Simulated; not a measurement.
Fr XXIV, 64 electrons, occupied as [Kr] 4d10 4f14 5s2 5p2 (the NIST ground configuration).

Calculated with a radial shooting solver on a logarithmic mesh with Libxc functionals: non-relativistic Kohn-Sham, LDA (Slater exchange, Perdew-Wang correlation), spin-unpolarised, spherical densities, point nucleus; relativity is left out, which matters for an element this heavy.

Energy parts (eV):
| part | energy |
|---|---|
| total | -605844.90 |
| kinetic | 605690.05 |
| electron-nucleus | -1403015.47 |
| Hartree | 201471.63 |
| exchange-correlation | -9991.11 |

Orbitals (lengths in bohr, moments of r in powers of bohr; r(max) is where P^2 peaks):
orbital  occ.  eigenvalue (eV)      <r^2>      <r>   r(max)
1s          2        -89912.04  0.0004043  0.01740  0.01155
2s          2        -15847.96   0.006234  0.07295  0.06259
2p          6        -15324.16   0.004582  0.06155  0.04845
3s          2        -4302.806    0.03788   0.1824   0.1698
3p          6        -4049.221    0.03465   0.1732   0.1592
3d         10        -3574.824    0.02634   0.1504   0.1243
4s          2        -1427.236     0.1722   0.3914   0.3722
4p          6        -1312.526     0.1735   0.3915   0.3693
4d         10        -1099.278     0.1737   0.3891   0.3574
4f         14        -806.1371     0.1667   0.3783   0.3061
5s          2        -656.0606     0.6425   0.7604   0.7468
5p          2        -608.7365     0.6796   0.7809   0.7649
5d          0        -523.8800     0.7629   0.8249   0.8036
6s          0        -380.6607      1.771    1.263    1.303

The highest occupied level is 5p at -608.74 eV. For comparison, the ionisation energy in NIST's Atomic Spectra Database is 690 eV (theoretical). In exact Kohn-Sham theory the highest level is minus the ionisation energy, but local and semilocal functionals leave it too shallow, through self-interaction and a potential that decays too fast; potentials with the right tail come closer. The density falls to 0.001 e/bohr^3 at r = 1.65 bohr. The electron density at the nucleus is 4.739e+05 e/bohr^3.

Beside tabulated values, note that spin-unpolarised runs miss the spin-polarisation part of the exchange energy of open shells.

Run time: the run behind this took 0.17 s of wall time on one thread (processor not recorded).
